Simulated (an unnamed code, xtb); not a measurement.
## Two isomers of CH5FOSi+

We compare X, the doublet with the links of `C[Si]([OH2+])F`, with Y, the doublet with the links of `[CH2][Si@@H]([OH2+])F`. Both are isolated ions in the gas phase, relaxed with B3LYP-D3(BJ)/def2-SVP; the shapes shown needn't be the lowest conformers.

X (Å):

```xyz
9

C     0.1857    0.9521    0.4697
F    -2.5620    1.9142    0.5825
O    -2.3478   -0.6129    0.5112
Si   -1.4978    0.9186    1.2637
H     0.7868    0.0816    0.7743
H     0.0466    0.9674   -0.6250
H     0.7045    1.8701    0.7913
H    -3.2202   -0.5067    0.0787
H    -2.2125   -1.5418    0.7807
```

Y (Å):

```xyz
9

C    -0.7868   -1.0469    0.7174
F    -0.7309   -0.1644   -2.0038
O     1.6127   -0.3446   -0.7541
Si   -0.1855    0.1194   -0.5287
H     2.2506    0.2264   -1.2284
H    -0.6233   -0.8903    1.7900
H     1.9205   -1.2727   -0.7685
H     0.0078    1.5479   -0.2625
H    -1.4003   -1.9127    0.4413
```

Runs give these differences E(Y) − E(X): GFN2-xTB +35.3 kJ/mol; HF/STO-3G +61.2 kJ/mol (at GFN2-xTB geometries); r2SCAN-D4/def2-SVP +44.1 kJ/mol (at GFN2-xTB geometries).

Question: Estimate E(Y) − E(X) at the level CCSD(T)/def2-SVP + ΔMP2/def2-TZVPP.

Answer: Calculated at CCSD(T)/def2-SVP + ΔMP2/def2-TZVPP: E(Y) − E(X) = +30.6 kJ/mol, so structure X lies lower.

Level by level:

| level | geometry | E(Y) − E(X) (kJ/mol) | departure from the last row (kJ/mol) | job, with rough time for the two |
| --- | --- | --- | --- | --- |
| GFN2-xTB | GFN2-xTB | +35.3 | +4.7 | optimisation |
| HF/STO-3G | GFN2-xTB | +61.2 | +30.6 | single point, 2 s |
| r2SCAN-D4/def2-SVP | GFN2-xTB | +44.1 | +13.5 | single point, 12 s |
| B3LYP-D3(BJ)/def2-SVP | B3LYP-D3(BJ)/def2-SVP | +40.3 | +9.7 | optimisation, 2.9 min |
| HF/def2-SVP | B3LYP-D3(BJ)/def2-SVP | +3.5 | −27.1 | part of the CCSD(T) run |
| MP2/def2-SVP | B3LYP-D3(BJ)/def2-SVP | +40.8 | +10.3 | part of the CCSD(T) run |
| CCSD(T)/def2-SVP | B3LYP-D3(BJ)/def2-SVP | +33.1 | +2.6 | single point |
| CCSD(T)/def2-SVP + ΔMP2/def2-TZVPP | B3LYP-D3(BJ)/def2-SVP | +30.6 |  | single point, 58 s |

As drawn, Y has 1 Si–H in place of 1 C–H.

The levels shown agree on the order. The largest departure from CCSD(T)/def2-SVP + ΔMP2/def2-TZVPP is that of HF/STO-3G, 30.6 kJ/mol. The last row adds to CCSD(T) the change of the MP2 difference between the two basis sets, here −2.6 kJ/mol.

With harmonic frequencies from B3LYP-D3(BJ)/def2-SVP (ideal gas, rigid rotor, one conformer each, 298.15 K, 1 atm): the zero-point term adds −8.2 kJ/mol; ΔH is +22.2 and ΔG +23.2 kJ/mol.

Open shells are spin-unrestricted. The correlated steps freeze 8 core orbitals. Run with the unnamed code, xtb 6.7.1; the last row on 2 threads of Intel(R) Xeon(R) Processor @ 2.50GHz (Skylake/Cascade Lake) on a shared host.
